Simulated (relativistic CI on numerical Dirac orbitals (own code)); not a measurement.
Es⁴⁺: 5f valence photoemission

Computed with this model: Dirac-Coulomb-Breit CI, separate exchange-only KLI orbitals for each configuration, model QED (radiative potential, 1s self-energy scaled to tabulated hydrogen-like ionisation energies), valence Slater integrals scaled by 0.8, multiplet model of photoemission in the sudden approximation; configurations [Rn] 5f9 → [Rn] 5f8; 80 K; Lorentzian 0.28 eV and Gaussian 0.3 eV FWHM. Energies are those of the free ion, without screening or charge transfer. The energies are binding energies and can lie tens of eV above those of solids. S is read from ⟨S²⟩ = S(S + 1).

Field parameters in Wybourne normalisation. The field is a parameter set, without covalency.

Computed curve for D4h, B20 = -5250, B40 = 6750, B44 = 4230, B60 = 1720, B64 = 30 cm⁻¹, scaled to 100 at the maximum (points under 2 are left out and the grid is thinned):

| Energy (eV) | Intensity |
| --- | --- |
| 53.0 | 2.2 |
| 53.2 | 2.8 |
| 53.3 | 3.3 |
| 53.5 | 4.9 |
| 53.6 | 6.1 |
| 53.8 | 11.2 |
| 53.9 | 16.7 |
| 54.1 | 45.7 |
| 54.2 | 71.1 |
| 54.4 | 94.4 |
| 54.6 | 54.7 |
| 54.7 | 39.8 |
| 54.9 | 37.1 |
| 55.0 | 40.4 |
| 55.2 | 39.6 |
| 55.3 | 33.5 |
| 55.5 | 17.6 |
| 55.7 | 10.6 |
| 55.8 | 9.8 |
| 56.0 | 11.8 |
| 56.1 | 15.5 |
| 56.3 | 29.3 |
| 56.4 | 34.8 |
| 56.6 | 33.2 |
| 56.7 | 32.7 |
| 56.9 | 52.4 |
| 57.1 | 90.3 |
| 57.2 | 99.9 |
| 57.4 | 95.5 |
| 57.5 | 91.5 |
| 57.7 | 78.2 |
| 57.8 | 63.2 |
| 58.0 | 36.2 |
| 58.1 | 30.2 |
| 58.3 | 25.6 |
| 58.5 | 21.5 |
| 58.6 | 20.3 |
| 58.8 | 24.7 |
| 58.9 | 28.4 |
| 59.1 | 29.0 |
| 59.2 | 24.8 |
| 59.4 | 14.5 |
| 59.5 | 11.5 |
| 59.7 | 10.2 |
| 59.9 | 9.8 |
| 60.0 | 9.1 |
| 60.2 | 7.1 |
| 60.3 | 5.8 |
| 60.5 | 4.0 |
| 60.6 | 3.6 |
| 60.8 | 3.4 |
| 61.0 | 2.9 |
| 61.1 | 2.6 |
| 61.3 | 2.3 |
| 61.4 | 2.3 |
| 61.6 | 3.1 |
| 61.7 | 3.9 |
| 61.9 | 4.4 |
| 62.0 | 3.6 |
| 62.2 | 2.1 |

The ground state has S = 2.17, and the centroid lies at 56.71 eV.
